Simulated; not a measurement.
# Nudged elastic band run: GeH7NO2Si

Input file:

```yaml
crystal:
  periodic: [false, false, false]
  atoms:
    - { symbol: "N", position_ang: [-0.014889, 1.633085, 1.085811] }
    - { symbol: Ge, position_ang: [-1.378784, 0.75383, 0.241511] }
    - { symbol: O, position_ang: [-0.902151, -0.934747, -0.198246] }
    - { symbol: Si, position_ang: [0.63263, -1.5167, -0.393675] }
    - { symbol: O, position_ang: [1.628287, -0.334305, -1.047218] }
    - { symbol: H, position_ang: [0.861875, 1.62828, 0.565417] }
    - { symbol: H, position_ang: [0.168497, 1.333747, 2.041562] }
    - { symbol: H, position_ang: [-2.576536, 0.63538, 1.194357] }
    - { symbol: H, position_ang: [-1.692011, 1.469962, -1.08258] }
    - { symbol: H, position_ang: [0.558276, -2.705595, -1.287147] }
    - { symbol: H, position_ang: [1.26647, -1.858444, 0.905017] }
    - { symbol: H, position_ang: [1.525334, -0.159595, -1.990708] }
basis:
  gaussian: { orbitals: def2-SVP }
hamiltonian:
  xc: b3lyp
  dispersion: d4
neb:
  order_check: false
  images: 7
  f_tol: 0.03
  max_iterations: 45
  final_atoms:
    - { symbol: "N", position_ang: [-0.50389705, 1.71350563, 1.14304622] }
    - { symbol: Ge, position_ang: [-1.68879599, 1.08039104, -0.20066029] }
    - { symbol: O, position_ang: [-0.61749596, -0.8862736, 0.52658988] }
    - { symbol: Si, position_ang: [0.52696235, -1.69716179, -0.42649668] }
    - { symbol: O, position_ang: [1.54757663, -0.60842176, -1.14435658] }
    - { symbol: H, position_ang: [0.37409595, 2.17308995, 0.90880962] }
    - { symbol: H, position_ang: [-0.91620348, 2.14948386, 1.96544755] }
    - { symbol: H, position_ang: [-0.2628919, -0.22021473, 1.16818762] }
    - { symbol: H, position_ang: [-0.55540054, 1.14824767, -1.36463011] }
    - { symbol: H, position_ang: [-0.30176416, -2.47334521, -1.38287034] }
    - { symbol: H, position_ang: [1.37689118, -2.56910883, 0.41963399] }
    - { symbol: H, position_ang: [1.09792097, 0.13470578, -1.57859987] }
  initial_path:
    images:
      - { positions_ang: [[-0.014889, 1.633085, 1.085811], [-1.378784, 0.75383, 0.241511], [-0.902151, -0.934747, -0.198246], [0.63263, -1.5167, -0.393675], [1.628287, -0.334305, -1.047218], [0.861875, 1.62828, 0.565417], [0.168497, 1.333747, 2.041562], [-2.576536, 0.63538, 1.194357], [-1.692011, 1.469962, -1.08258], [0.558276, -2.705595, -1.287147], [1.26647, -1.858444, 0.905017], [1.525334, -0.159595, -1.990708]] }
      - { positions_ang: [[-0.25011231, 1.69469561, 1.21705752], [-1.20879001, 0.7367774, 0.23833313], [-0.57049508, -0.83955966, 0.04933282], [0.65235088, -1.55523892, -0.41268394], [1.62282513, -0.49488034, -1.22047144], [0.62821368, 1.82286211, 0.86862973], [-0.27249151, 1.66603179, 1.83134998], [-2.13906828, 0.38287893, 1.12480081], [-1.29583725, 1.46187439, -1.05154428], [0.25031965, -2.54859742, -1.21636193], [1.27513841, -2.11221139, 0.68690102], [1.3849447, -0.2697345, -2.08124242]] }
      - { positions_ang: [[-0.48533562, 1.75630623, 1.34830404], [-1.03879602, 0.7197248, 0.23515527], [-0.23883916, -0.74437232, 0.29691163], [0.67207175, -1.59377784, -0.43169288], [1.61736327, -0.65545568, -1.39372487], [0.39455235, 2.01744422, 1.17184247], [-0.71348001, 1.99831659, 1.62113796], [-1.70160057, 0.13037786, 1.05524462], [-0.89966351, 1.45378678, -1.02050855], [-0.0576367, -2.39159984, -1.14557687], [1.28380682, -2.36597879, 0.46878503], [1.24455541, -0.37987401, -2.17177684]] }
      - { positions_ang: [[-0.72055893, 1.81791684, 1.47955057], [-0.86880203, 0.7026722, 0.2319774], [0.09281675, -0.64918499, 0.54449045], [0.69179263, -1.63231676, -0.45070182], [1.6119014, -0.81603102, -1.56697831], [0.16089103, 2.21202633, 1.4750552], [-1.15446852, 2.33060138, 1.41092593], [-1.26413285, -0.1221232, 0.98568843], [-0.50348976, 1.44569917, -0.98947283], [-0.36559305, -2.23460226, -1.0747918], [1.29247522, -2.61974618, 0.25066905], [1.10416611, -0.49001351, -2.26231126]] }
      - { positions_ang: [[-0.95578225, 1.87952745, 1.61079709], [-0.69880804, 0.6856196, 0.22879954], [0.42447267, -0.55399765, 0.79206926], [0.7115135, -1.67085568, -0.46971077], [1.60643954, -0.97660636, -1.74023175], [-0.0727703, 2.40660845, 1.77826793], [-1.59545703, 2.66288617, 1.20071391], [-0.82666513, -0.37462427, 0.91613224], [-0.10731601, 1.43761156, -0.9584371], [-0.6735494, -2.07760468, -1.00400673], [1.30114363, -2.87351358, 0.03255307], [0.96377681, -0.60015302, -2.35284569]] }
      - { positions_ang: [[-0.84281095, 1.838022, 1.49385937], [-0.94630503, 0.78431246, 0.12143458], [0.16398051, -0.63706664, 0.72569942], [0.66537572, -1.67743221, -0.45890724], [1.59172381, -0.88456021, -1.59126296], [0.03894626, 2.34822882, 1.56090335], [-1.42564364, 2.53453559, 1.39189732], [-0.68572183, -0.33602189, 0.97914608], [-0.21933714, 1.36527059, -1.05998535], [-0.58060309, -2.17653981, -1.09872264], [1.32008052, -2.79741239, 0.1293233], [0.99731285, -0.41643832, -2.15928423]] }
      - { positions_ang: [[-0.72983965, 1.79651654, 1.37692165], [-1.19380202, 0.88300532, 0.01406962], [-0.09651164, -0.72013563, 0.65932957], [0.61923793, -1.68400874, -0.44810372], [1.57700809, -0.79251406, -1.44229417], [0.15066283, 2.2898492, 1.34353877], [-1.25583025, 2.40618501, 1.58308073], [-0.54477852, -0.2974195, 1.04215993], [-0.33135828, 1.29292962, -1.16153361], [-0.48765678, -2.27547494, -1.19343854], [1.3390174, -2.7213112, 0.22609353], [1.03084889, -0.23272362, -1.96572278]] }
      - { positions_ang: [[-0.61686835, 1.75501109, 1.25998393], [-1.441299, 0.98169818, -0.09329534], [-0.3570038, -0.80320461, 0.59295973], [0.57310014, -1.69058526, -0.4373002], [1.56229236, -0.70046791, -1.29332537], [0.26237939, 2.23146958, 1.1261742], [-1.08601687, 2.27783444, 1.77426414], [-0.40383521, -0.25881712, 1.10517377], [-0.44337941, 1.22058864, -1.26308186], [-0.39471047, -2.37441008, -1.28815444], [1.35795429, -2.64521002, 0.32286376], [1.06438493, -0.04900892, -1.77216132]] }
      - { positions_ang: [[-0.50389705, 1.71350563, 1.14304622], [-1.68879599, 1.08039104, -0.20066029], [-0.61749596, -0.8862736, 0.52658988], [0.52696235, -1.69716179, -0.42649668], [1.54757663, -0.60842176, -1.14435658], [0.37409595, 2.17308995, 0.90880962], [-0.91620348, 2.14948386, 1.96544755], [-0.2628919, -0.22021473, 1.16818762], [-0.55540054, 1.14824767, -1.36463011], [-0.30176416, -2.47334521, -1.38287034], [1.37689118, -2.56910883, 0.41963399], [1.09792097, 0.13470578, -1.57859987]] }
```

Run as:

```bash
$ dft run input.yaml --threads 2 --pin off --max-ram 3072MiB --backend cpu --events-out ev --progress --plain --runs-dir out
```

Output, in part (warnings, iteration lines):

```
NEB end point (image 0): max|allowed force component| = 1.535e-2 eV/Å (the criterion of neb.relax_end_points is 1.000e-2)
NEB end point (image 8): max|allowed force component| = 1.668e-2 eV/Å (the criterion of neb.relax_end_points is 1.000e-2)
NEB iter   1: max|band force component| = 1.771e2 eV/Å  barrier→ = 45.6509 eV  barrier← = 44.7986 eV  Δτ_max = 0.1993 Å  (239 SCF iters)
NEB iter   2: max|band force component| = 4.827e1 eV/Å  barrier→ = 14.4362 eV  barrier← = 13.5839 eV  Δτ_max = 0.2000 Å  (213 SCF iters)
NEB iter   3: max|band force component| = 2.895e1 eV/Å  barrier→ = 7.2061 eV  barrier← = 6.3538 eV  Δτ_max = 0.2000 Å  (202 SCF iters)
NEB iter   4: max|band force component| = 1.494e1 eV/Å  barrier→ = 2.7063 eV  barrier← = 1.8540 eV  Δτ_max = 0.1991 Å  (200 SCF iters)
NEB iter   5: max|band force component| = 7.299e0 eV/Å  barrier→ = 1.7242 eV  barrier← = 0.8719 eV  Δτ_max = 0.2000 Å  (196 SCF iters)
NEB iter   6: max|band force component| = 4.090e0 eV/Å  barrier→ = 1.4688 eV  barrier← = 0.6165 eV  Δτ_max = 0.2000 Å  (202 SCF iters)
NEB iter   7: max|band force component| = 3.033e0 eV/Å  barrier→ = 1.7241 eV  barrier← = 0.8718 eV  Δτ_max = 0.2000 Å  (196 SCF iters)
NEB iter   8: max|band force component| = 8.464e-1 eV/Å  barrier→ = 1.4598 eV  barrier← = 0.6075 eV  Δτ_max = 0.1978 Å  (193 SCF iters)
NEB iter   9: max|band force component| = 6.195e-1 eV/Å  barrier→ = 1.6272 eV  barrier← = 0.7749 eV  Δτ_max = 0.2000 Å  (191 SCF iters)
NEB iter  10: max|band force component| = 5.120e-1 eV/Å  barrier→ = 1.7431 eV  barrier← = 0.8908 eV  Δτ_max = 0.1971 Å  (194 SCF iters)
NEB iter  11: max|band force component| = 1.746e0 eV/Å  barrier→ = 1.6437 eV  barrier← = 0.7914 eV  Δτ_max = 0.1006 Å  (194 SCF iters)
NEB iter  12: max|band force component| = 5.982e-1 eV/Å  barrier→ = 1.6128 eV  barrier← = 0.7605 eV  Δτ_max = 0.2000 Å  (193 SCF iters)
NEB iter  13: max|band force component| = 5.093e-1 eV/Å  barrier→ = 1.7832 eV  barrier← = 0.9309 eV  Δτ_max = 0.1992 Å  (196 SCF iters)
NEB iter  14: max|band force component| = 1.388e0 eV/Å  barrier→ = 1.6339 eV  barrier← = 0.7816 eV  Δτ_max = 0.1029 Å  (192 SCF iters)
NEB iter  15: max|band force component| = 5.954e-1 eV/Å  barrier→ = 1.5314 eV  barrier← = 0.6791 eV  Δτ_max = 0.2000 Å  (198 SCF iters)
NEB iter  16: max|band force component| = 4.638e-1 eV/Å  barrier→ = 1.3445 eV  barrier← = 0.4922 eV  CI = image 5  Δτ_max = 0.2000 Å  (198 SCF iters)
NEB iter  17: max|band force component| = 7.771e-1 eV/Å  barrier→ = 1.3611 eV  barrier← = 0.5088 eV  CI = image 5  Δτ_max = 0.1042 Å  (199 SCF iters)
NEB iter  18: max|band force component| = 7.217e-1 eV/Å  barrier→ = 1.3932 eV  barrier← = 0.5409 eV  CI = image 5  Δτ_max = 0.1996 Å  (186 SCF iters)
NEB iter  19: max|band force component| = 1.062e0 eV/Å  barrier→ = 1.5038 eV  barrier← = 0.6515 eV  CI = image 5  Δτ_max = 0.2000 Å  (191 SCF iters)
NEB iter  20: max|band force component| = 1.735e0 eV/Å  barrier→ = 1.8004 eV  barrier← = 0.9481 eV  CI = image 5  Δτ_max = 0.1937 Å  (188 SCF iters)
NEB iter  21: max|band force component| = 1.501e0 eV/Å  barrier→ = 2.2548 eV  barrier← = 1.4025 eV  CI = image 5  Δτ_max = 0.2000 Å  (181 SCF iters)
NEB iter  22: max|band force component| = 1.372e0 eV/Å  barrier→ = 2.3882 eV  barrier← = 1.5359 eV  CI = image 5  Δτ_max = 0.1017 Å  (194 SCF iters)
NEB iter  23: max|band force component| = 1.020e0 eV/Å  barrier→ = 2.4879 eV  barrier← = 1.6356 eV  CI = image 5  Δτ_max = 0.2000 Å  (180 SCF iters)
NEB iter  24: max|band force component| = 7.885e-1 eV/Å  barrier→ = 2.5608 eV  barrier← = 1.7085 eV  CI = image 5  Δτ_max = 0.2000 Å  (188 SCF iters)
NEB iter  25: max|band force component| = 4.404e-1 eV/Å  barrier→ = 2.5713 eV  barrier← = 1.7190 eV  CI = image 5  Δτ_max = 0.2000 Å  (187 SCF iters)
NEB iter  26: max|band force component| = 6.817e-1 eV/Å  barrier→ = 2.5626 eV  barrier← = 1.7103 eV  CI = image 5  Δτ_max = 0.0991 Å  (191 SCF iters)
NEB iter  27: max|band force component| = 2.613e-1 eV/Å  barrier→ = 2.5372 eV  barrier← = 1.6849 eV  CI = image 5  Δτ_max = 0.2000 Å  (186 SCF iters)
NEB iter  28: max|band force component| = 1.867e0 eV/Å  barrier→ = 2.5223 eV  barrier← = 1.6700 eV  CI = image 5  Δτ_max = 0.1013 Å  (196 SCF iters)
NEB iter  29: max|band force component| = 4.074e-1 eV/Å  barrier→ = 2.5201 eV  barrier← = 1.6678 eV  CI = image 5  Δτ_max = 0.1987 Å  (187 SCF iters)
NEB iter  30: max|band force component| = 2.231e-1 eV/Å  barrier→ = 2.5181 eV  barrier← = 1.6658 eV  CI = image 5  Δτ_max = 0.1998 Å  (191 SCF iters)
NEB iter  31: max|band force component| = 9.565e-1 eV/Å  barrier→ = 2.5169 eV  barrier← = 1.6646 eV  CI = image 5  Δτ_max = 0.1011 Å  (186 SCF iters)
NEB iter  32: max|band force component| = 1.441e-1 eV/Å  barrier→ = 2.5164 eV  barrier← = 1.6641 eV  CI = image 5  Δτ_max = 0.2000 Å  (181 SCF iters)
NEB iter  33: max|band force component| = 1.145e0 eV/Å  barrier→ = 2.5160 eV  barrier← = 1.6637 eV  CI = image 5  Δτ_max = 0.1001 Å  (189 SCF iters)
NEB iter  34: max|band force component| = 3.026e-1 eV/Å  barrier→ = 2.5157 eV  barrier← = 1.6634 eV  CI = image 5  Δτ_max = 0.2000 Å  (185 SCF iters)
NEB iter  35: max|band force component| = 1.535e0 eV/Å  barrier→ = 2.5151 eV  barrier← = 1.6628 eV  CI = image 5  Δτ_max = 0.1024 Å  (187 SCF iters)
NEB iter  36: max|band force component| = 4.787e-1 eV/Å  barrier→ = 2.5144 eV  barrier← = 1.6621 eV  CI = image 5  Δτ_max = 0.1438 Å  (185 SCF iters)
NEB iter  37: max|band force component| = 2.275e-1 eV/Å  barrier→ = 2.5136 eV  barrier← = 1.6613 eV  CI = image 5  Δτ_max = 0.2000 Å  (187 SCF iters)
NEB iter  38: max|band force component| = 1.829e0 eV/Å  barrier→ = 2.5129 eV  barrier← = 1.6606 eV  CI = image 5  Δτ_max = 0.1024 Å  (188 SCF iters)
NEB iter  39: max|band force component| = 4.223e-1 eV/Å  barrier→ = 2.5119 eV  barrier← = 1.6596 eV  CI = image 5  Δτ_max = 0.1357 Å  (185 SCF iters)
NEB iter  40: max|band force component| = 3.211e-1 eV/Å  barrier→ = 2.5108 eV  barrier← = 1.6585 eV  CI = image 5  Δτ_max = 0.2000 Å  (183 SCF iters)
NEB iter  41: max|band force component| = 2.043e0 eV/Å  barrier→ = 2.5094 eV  barrier← = 1.6571 eV  CI = image 5  Δτ_max = 0.1032 Å  (184 SCF iters)
NEB iter  42: max|band force component| = 5.716e-1 eV/Å  barrier→ = 2.5078 eV  barrier← = 1.6555 eV  CI = image 5  Δτ_max = 0.1727 Å  (186 SCF iters)
NEB iter  43: max|band force component| = 3.392e-1 eV/Å  barrier→ = 2.5055 eV  barrier← = 1.6532 eV  CI = image 5  Δτ_max = 0.1756 Å  (184 SCF iters)
NEB iter  44: max|band force component| = 3.255e-1 eV/Å  barrier→ = 2.5045 eV  barrier← = 1.6522 eV  CI = image 5  Δτ_max = 0.0879 Å  (188 SCF iters)
NEB iter  45: max|band force component| = 6.094e-1 eV/Å  barrier→ = 2.5037 eV  barrier← = 1.6514 eV  CI = image 5  Δτ_max = 0.0440 Å  (183 SCF iters)
Error: NEB band did not converge after 45 iterations: max|band force component| = 6.09e-1 eV/Å (threshold 3.0e-2); raise `neb.max_iterations` in a new run, which can start from the last band evaluated (`neb.initial_path`, with `crystal.atoms` and `neb.final_atoms` set to its first and last images), …
```

It did not converge within its limit. The band didn't meet its force threshold, so its energies are provisional: the largest band force was still 0.61 eV/Å, and over the last iterations the top stayed at 2.51 eV. Neighbouring images lie up to 1.9 Å apart, so the band is torn or far too coarse. The orbitals stay closed-shell, which can raise the energy where a bond breaks towards radicals; this wasn't checked here.

Final band (atoms are numbered from 1 in the order of the input):

```csv
image,path coordinate (Å),energy (kJ/mol),Ge2–H8 (Å),O3–H8 (Å)
0,0.00,0.0,1.54,2.68
1,1.35,2.9,1.53,2.65
2,2.70,5.6,1.53,2.64
3,4.05,7.1,1.53,2.64
4,5.40,9.8,1.54,2.65
5,6.75,241.6,1.63,1.40
6,8.62,111.9,2.83,0.96
7,10.49,96.1,2.45,0.97
8,12.36,82.2,2.37,0.99
```

Time of the run: 20 min on 2 threads of Arm Neoverse V1 (shared host), peak memory 0.35 GiB.
